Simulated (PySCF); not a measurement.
**Electron correlation in Rn (radon, neutral)**

[Xe] 4f14 5d10 6s2 6p5 6d1, one real determinant (an excited configuration). Calculation: PySCF 2.14, in aug-cc-pVTZ-PP with ECP60MDF; scalar relativity through the core potential. Frozen: 5s2 5p6 5d10; 8 electrons correlated.

MP2 pair energies summed by pair of shells (mhartree):

```tsv
pair	energy	share (%)
6p-6p	-60.30	53.3
6s-6p	-30.84	27.3
6p-6d	-14.19	12.5
6s-6s	-5.36	4.7
6s-6d	-2.41	2.1
```

Total MP2 correlation energy: -113.09 mhartree.

Same-spin part -28.85 and opposite-spin part -84.25 mhartree; SCS-MP2 scales them by 1/3 and 6/5 to -110.71 mhartree.

The reference is one real determinant that mixes LS terms of this configuration.
